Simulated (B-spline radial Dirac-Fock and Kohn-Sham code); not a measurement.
Compton profile of Th²⁰⁺

System: the Th²⁰⁺ ion, [Xe] 4f14 5d2.

Calculated with a radial B-spline solver, using the impulse approximation on Dirac-Fock densities. pz is in atomic units of momentum; subshell profiles are per electron, for a selection of subshells; open shells are spread over both j values by their weights.

| pz | J total | J 4s1/2 | J 4p1/2 | J 5p1/2 | J 5d5/2 |
| --- | --- | --- | --- | --- | --- |
| 0 | 4.445 | 0.119 | 0.0749 | 0.150 | 0.132 |
| 0.31 | 4.430 | 0.118 | 0.0749 | 0.150 | 0.132 |
| 0.45 | 4.413 | 0.117 | 0.0748 | 0.150 | 0.132 |
| 0.66 | 4.375 | 0.115 | 0.0748 | 0.150 | 0.132 |
| 0.97 | 4.291 | 0.111 | 0.0747 | 0.148 | 0.131 |
| 1.4 | 4.116 | 0.103 | 0.0744 | 0.139 | 0.130 |
| 2.1 | 3.715 | 0.0851 | 0.0729 | 0.111 | 0.118 |
| 3 | 3.144 | 0.0605 | 0.0680 | 0.0626 | 0.0824 |
| 4.4 | 2.515 | 0.0302 | 0.0534 | 0.0181 | 0.0256 |
| 6.4 | 1.913 | 0.0137 | 0.0276 | 0.0126 | 0.00771 |
| 9.4 | 1.148 | 0.0121 | 0.00748 | 0.00463 | 0.00516 |
| 14 | 0.5875 | 0.00446 | 0.00513 | 0.00127 | 0.000784 |
| 20 | 0.2951 | 0.00125 | 0.00230 | 0.000718 | 0.000522 |
| 29 | 0.1280 | 0.000879 | 0.000363 | 0.000101 | 0.000239 |
| 43 | 0.04665 | 0.000119 | 0.000275 | 6.94e-05 | 3.47e-05 |
| 63 | 0.01624 | 3.81e-05 | 0.000111 | 2.87e-05 | 2.66e-06 |
| 91 | 0.005720 | 2.71e-05 | 2.52e-05 | 6.51e-06 | < 1e-6 |
| 130 | 0.001922 | 1.05e-05 | 4.77e-06 | 1.23e-06 | < 1e-6 |

J(0) = 4.445. The 5p3/2 subshell gives the largest part, 15 %.

Mean momentum ⟨p⟩ by subshell (a.u.): 1s1/2 107, 2s1/2 38.0, 2p1/2 49.4, 2p3/2 40.3, 3s1/2 18.9, 3p1/2 22.5, 3p3/2 19.8, 3d3/2 23.8, 3d5/2 22.9, 4s1/2 10.1, 4p1/2 11.4, 4p3/2 10.3, 4d3/2 11.5, 4d5/2 11.2, 4f5/2 12.2, 4f7/2 12.0, 5s1/2 5.31, 5p1/2 5.76, 5p3/2 5.33, 5d3/2 5.66, 5d5/2 5.54.
